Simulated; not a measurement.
Spin states of [Ga(Me)2]+ ([CH3][Ga+][CH3]). Each multiplicity (1, 3) was relaxed separately from this start (or a copy with other small noise):

```xyz
9

Ga    -0.0199     0.0257    -0.0129
C      1.5824     0.2085    -1.2946
H      2.2649    -0.6520    -1.1736
H      2.1047     1.1414    -1.0595
H      1.1865     0.2470    -2.2926
C     -1.5555    -0.2171     1.3003
H     -2.1139    -1.1467     1.0214
H     -2.2534     0.6379     1.1875
H     -1.1958    -0.2447     2.3241
```

Charge 1. Energies are electronic, without zero-point terms. Only these multiplicities were tried. The multiplicity alone is fixed; the spatial state is the one that the search reached.

Give the order of the spin states from PBE0/def2-TZVP (unrestricted).

Singlet < triplet. The singlet lies lowest; the triplet follows 62.7 kcal/mol above it.

```
state    ΔE (kcal/mol)  <S²>  point group                bonding                                                      Hessian
-------  -------------  ----  -----------  ---------------------  -----------------------------------------------------------
singlet            0.0  0.00          D3d     same bonds, linear  not proven a minimum (small imaginary modes left: 23i cm⁻¹)
triplet           62.7  2.02           C2  same bonds, bent, 93°                                                      minimum
```

- singlet: distances Ga1–C2 1.907 Å, Ga1–C6 1.907 Å; angles at Ga1 180°.
- triplet: distances Ga1–C2 2.193 Å, Ga1–C6 2.193 Å; angles at Ga1 93°.
